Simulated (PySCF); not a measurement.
Constitutional and geometric isomers with formula C3H5N. All species are isolated molecules in the gas phase. One relaxed conformer stands for each flexible species; it need not be the lowest. Strings in code marks are SMILES.

Calculation: PBE-D3(BJ)/def2-TZVP // B3LYP-D3(BJ)/def2-TZVP run with PySCF. All candidates: neutral, multiplicity 1. Excitations are Tamm–Dancoff values on a coarser integration grid. The basis has no diffuse functions, so Rydberg states are missing or too high.

```yaml
T1 excitation (TDA): 3.33 eV
HOMO–LUMO gap: 3.84 eV
HOMO: -6.10 eV
```

**Question.** Name which member has these values.
A) `NC1C=C1`
B) `C#CCN`
C) `CC=C=N`
D) `C=CN=C` (C–C–N–C torsion 180°)

**Answer.** D, `C=CN=C` (C–C–N–C torsion 180°). The others give `CC=C=N`: 3.89 eV, 4.18 eV, -5.32 eV; `C#CCN`: 5.14 eV, 5.51 eV, -5.79 eV; `NC1C=C1`: 3.83 eV, 4.03 eV, -5.03 eV
